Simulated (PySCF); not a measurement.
**Telling isomers of C$_{6}$H$_{6}$NOP apart by NMR**

Method: NMR shieldings at PBE0/pcSseg-1/GIAO, GFN2-xTB structure, in PySCF 2.14 (no relativistic terms, equivalent nuclei averaged, gas phase, one computed conformer).

Chemical shifts δ = σref − σ; TMS for ¹H and ¹³C, all at this level. Splittings of carbon signals by F and P are missing where no couplings were computed. Where no couplings were computed, multiplicities follow the n + 1 count of equivalent neighbours, and m marks all less simple cases (inequivalent or close neighbours, rings, F or P nearby). Shifts are as computed. Against solution values, carbons near 30 ppm lie about +3 ppm off and those near 130 ppm about +5 ppm. Of 1211 compounds with measured shifts, 218 miss one by over three times the rms of a fit or turn the order of signals round; such compounds aren't used in these exercises.

(1) Tabulate the signals of `CC(=O)c1cncpc1`, `CC(=O)c1cpccn1`, `CC(=O)c1ncccp1`, `Cc1cpc(C=O)cn1`, `CC(=O)c1cnccp1`, `CC(=O)c1ccpcn1` and their relative energies.

(2) What is the quickest way to tell CC(=O)c1cncpc1 from CC(=O)c1cnccp1?

(3) What is the quickest way to tell CC(=O)c1cncpc1 from CC(=O)c1cpccn1?

(4) What is the quickest way to tell CC(=O)c1cpccn1 from CC(=O)c1ncccp1?

Results:

(1) 
```json
{"SMILES": "CC(=O)c1cncpc1", "carbon types": "2×C 3×CH 1×CH3", "δC": "199.2, 196.4, 177.7, 152.4, 130.5, 28.3", "δH": "10.92 (m, 1H), 10.82 (m, 1H), 9.69 (m, 1H), 2.76 (s, 3H)", "E rel. (kcal/mol)": "4.9"}
{"SMILES": "CC(=O)c1cpccn1", "carbon types": "2×C 3×CH 1×CH3", "δC": "206.0, 162.2, 156.4, 156.3, 154.8, 29.8", "δH": "10.14 (m, 1H), 9.43 (m, 1H), 9.15 (m, 1H), 2.96 (s, 3H)", "E rel. (kcal/mol)": "0.0"}
{"SMILES": "CC(=O)c1ncccp1", "carbon types": "2×C 3×CH 1×CH3", "δC": "206.6, 197.9, 180.2, 150.5, 129.8, 26.7", "δH": "9.95 (m, 1H), 9.09 (m, 1H), 7.67 (m, 1H), 2.80 (s, 3H)", "E rel. (kcal/mol)": "2.8"}
{"SMILES": "Cc1cpc(C=O)cn1", "carbon types": "2×C 3×CH 1×CH3", "δC": "195.8, 169.6, 162.6, 162.5, 160.1, 31.8", "δH": "10.30 (m, 1H), 9.40 (m, 1H), 9.13 (m, 1H), 2.93 (s, 3H)", "E rel. (kcal/mol)": "4.5"}
{"SMILES": "CC(=O)c1cnccp1", "carbon types": "2×C 3×CH 1×CH3", "δC": "201.6, 167.5, 162.2, 158.3, 157.6, 26.7", "δH": "9.70 (m, 1H), 9.32 (m, 1H), 9.18 (m, 1H), 2.72 (s, 3H)", "E rel. (kcal/mol)": "4.2"}
{"SMILES": "CC(=O)c1ccpcn1", "carbon types": "2×C 3×CH 1×CH3", "δC": "207.5, 190.1, 177.6, 151.7, 125.5, 30.5", "δH": "10.80 (m, 1H), 10.01 (m, 1H), 8.71 (m, 1H), 2.96 (s, 3H)", "E rel. (kcal/mol)": "1.5"}
```

Energies are electronic energies at PBE0/pcSseg-1 on these geometries, without zero-point or thermal terms, each for the one conformer computed, which needn't be the lowest.

(2) Both give the same number of carbon signals, with the same numbers of each carbon type, so the positions decide. The first has a substituted aromatic carbon (C) at 130.5 ppm, the second a substituted aromatic carbon (C) at 167.5 ppm. Their most deshielded carbons lie at 199.2 and 201.6 ppm. In the proton spectra the most deshielded non-exchanging signals are 10.92 (m, 1H) and 9.70 (m, 1H).

(3) Both give the same number of carbon signals, with the same numbers of each carbon type, so the positions decide. The first has an aromatic CH next to a ring nitrogen at 196.4 ppm, the second a substituted aromatic carbon next to a ring nitrogen (C) at 154.8 ppm. Their most deshielded carbons lie at 199.2 and 206.0 ppm. In the proton spectra the most deshielded non-exchanging signals are 10.92 (m, 1H) and 10.14 (m, 1H).

(4) Both give the same number of carbon signals, with the same numbers of each carbon type, so the positions decide. The first has a substituted aromatic carbon next to a ring nitrogen (C) at 154.8 ppm, the second an aromatic CH at 129.8 ppm. Their most deshielded carbons lie at 206.0 and 206.6 ppm.

Cost: 6 timed runs behind this (PBE0/pcSseg-1 NMR shielding; inputs of 15 atoms) took 31 to 94 s of wall time each (median 43 s), on one thread of Arm Neoverse N1 or Arm Neoverse V1 (where recorded). Some hosts were shared with other jobs, which can slow a run.
